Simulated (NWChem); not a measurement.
```
           SMILES    formula  geometry optimised at
-  --------------  ---------  ---------------------
A     FC(F)[SiH3]    CH4F2Si          PBE0/def2-SVP
B  CC(C)(C)[AsH2]    C4H11As          PBE0/def2-SVP
C         O[SiH3]      SiH4O          PBE0/def2-SVP
D    Cl[SiH]1COC1  C2H5ClOSi          PBE0/def2-SVP
```

Problem. Rank by dipole moment, lowest first, as NWChem gives it at BHandHLYP/def2-SVP. Flexible species stand in one conformer each, which need not be the lowest.

Solution. D (0.61 D), B (1.05 D), C (1.44 D), A (1.97 D)
